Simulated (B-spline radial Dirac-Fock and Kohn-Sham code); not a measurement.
# Binding energies of Ra⁸²⁺ at several levels of theory

System: radium as Ra⁸²⁺ in the configuration 1s2 2s2 2p2.

The density-functional columns are spherical, spin-unpolarised Dirac-Kohn-Sham results without Breit or QED terms: −ε is minus the orbital energy of the initial state and ΔSCF the difference of two total energies. The reference in the last column comes from ΔSCF Dirac-Fock with Breit, self-energy and vacuum polarisation, finite nucleus, configuration average. All numbers are from a radial finite-basis atomic code, in eV; a selection of levels is shown. For the 1s level of heavy atoms much of the gap between ΔSCF and the reference is the Breit and QED part, -561.0 eV here; for other levels the error of the functional can be larger.

```csv
level,LDA −ε,LDA ΔSCF,Dirac-Fock
K,114165.7,114963.5,114381.2
L1,28128.5,28325.6,28247.7
"L2,3",25538.3,25756.0,25716.0
```

Values without a named source are computed, but for edge energies of neutral atoms, which are taken from tables.
